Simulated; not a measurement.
Intended: C₃H₈Si, triplet, at the geometry of the source list (a higher spin typed on purpose: for a closed-shell molecule this is an excited state), WB97X/def2-SV(P).

Here is a job for the program.
Input:
```yaml
crystal:
  periodic: [false, false, false]
  atoms:
    - {symbol: C, position_ang: [0.73080000, 0.28530000, 0.78140000]}
    - {symbol: C, position_ang: [0.81290000, -0.81900000, -0.29210000]}
    - {symbol: Si, position_ang: [-0.98180000, -0.45530000, -0.84250000]}
    - {symbol: C, position_ang: [-0.56640000, 0.99130000, 0.33690000]}
    - {symbol: H, position_ang: [1.60120000, 0.94110000, 0.80280000]}
    - {symbol: H, position_ang: [0.61410000, -0.14870000, 1.77440000]}
    - {symbol: H, position_ang: [1.56060000, -0.59170000, -1.05070000]}
    - {symbol: H, position_ang: [1.04610000, -1.80480000, 0.10510000]}
    - {symbol: H, position_ang: [-1.98680000, -1.39520000, -0.34160000]}
    - {symbol: H, position_ang: [-1.21750000, -0.14490000, -2.25260000]}
    - {symbol: H, position_ang: [-0.36160000, 1.93100000, -0.17410000]}
    - {symbol: H, position_ang: [-1.25170000, 1.21090000, 1.15310000]}
basis:
  gaussian:
    orbitals: def2-SV_P_.json
hamiltonian:
  xc: {name: wB97X}
```
The basis file holds def2-SV(P) in the JSON format of the Basis Set Exchange.

It wrote (shortened):

```
Functional definition: wB97X
860 factors; integrals over basis functions are off by at most 9.1e-4 eV
306 factors; integrals over basis functions are off by at most 3.1e-6 eV
mean field evaluation 1: about -11108.6240 eV, gradient 3.8e1 eV
mean field evaluation 2: about -11109.9338 eV, gradient 3.0e1 eV
mean field evaluation 4: about -11112.1609 eV, gradient 4.7e-1 eV
mean field evaluation 8: about -11112.2724 eV, gradient 5.6e-2 eV
mean field -11112.27242007 eV, -408.3684792687 hartree, gradient 7.0e-5 eV, S^2 0.000000; 0 other end points of the search recorded, 0 dependent functions left out
reference -11112.27239102 eV, -408.3684782012 hartree; 20, 20 occupied and 56, 56 virtual orbitals, 860 factors
Total energy: -11112.27239102 eV, -408.3684782012 hartree
```

Q: Why isn't this the intended calculation, and what should change?

A: The magnetization block was left out for an open shell. The run ends without an error, but with the wrong result: -408.36848 Eh against -408.11558 Eh for the correct input (-158.7 kcal/mol). Signs: <S^2> 0.00 in place of 2.01. Mend: spin_polarized with the unpaired electrons.
```diff
   xc: {name: wB97X}
+magnetization: {spin_polarized: true, initial_magnetization: 2}
```
